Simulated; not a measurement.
Values are calculated unless marked as measured or tabulated.
The arsenic ion As23+, 10 electrons, occupied as [He] 2s2 2p5.5 3d0.5 (fractional occupations, a model configuration).

Level of theory: scalar-relativistic Kohn-Sham, exchange-only B88, spin-unpolarised, spherical densities, point nucleus (a radial shooting solver on a logarithmic mesh with Libxc functionals).

Energy parts (hartree):
| part | energy |
|---|---|
| total | -1901.26262 |
| kinetic | 1944.22529 |
| electron-nucleus | -4095.96091 |
| Hartree | 302.07884 |
| exchange | -51.60585 |

Orbitals (lengths in bohr, moments of r in powers of bohr):
orbital  occ.  eigenvalue (hartree)  <1/r>     <r^2>
1s          2             -471.2225  33.49  0.002779
2s          2             -91.95785  7.547   0.04607
2p        5.5             -85.79281  7.387   0.03604
3s          0             -36.22470  3.036    0.2676
3p          0             -34.29900  2.959    0.2550
3d        0.5             -31.81216  2.818    0.2016
4d          0             -17.55517  1.545    0.8459
4f          0             -17.06591  1.490    0.6381

The highest occupied level is 3d at -865.65 eV. The configuration is held as typed, so some empty levels lie below it. The density falls to 0.001 e/bohr^3 at r = 1.02 bohr. Summed over all electrons, <r^2> = 0.3967 bohr^2, which gives a Langevin (diamagnetic) susceptibility term of -0.314 x 10^-6 cm^3/mol.

Timing: the calculation behind this took 0.07 s of wall time on one thread (processor not recorded).
